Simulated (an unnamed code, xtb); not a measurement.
One start relaxed at several levels (xtb for GFN2-xTB, else the unnamed code in def2-TZVP with def2 ECPs; the unnamed code runs restricted): ZrBr4, start shape: tetrahedral.

```xyz
5

Zr     0.0000     0.0000     0.0000
Br     0.9183     1.9466     2.0490
Br    -0.4540     1.4123    -2.5749
Br    -2.5363    -1.2615     0.8985
Br     2.0719    -2.0975    -0.3725
```
Charge 0, spin multiplicity 1.

Bonds are judged by distance (1.2 times the sum of covalent radii, 1.32 for bridging hydrogen, 1.5 where pieces are held stiffly; atoms across a flat four-ring of two O, N, S or halogen bridges, and doubly bridged s-block atoms, are not joined).

```csv
level,first stationary point,lowering from it (kcal/mol),final structure,point group,Br–Zr bonds (Å),lowest mode (cm⁻¹),"rough cost (core-s, shared machine)"
GFN2-xTB,minimum,0.0,"same bonds, tetrahedral",Td,2.485,49,-
PBE0-D3(BJ),minimum,0.0,"same bonds, tetrahedral",Td,2.467,60,400
```
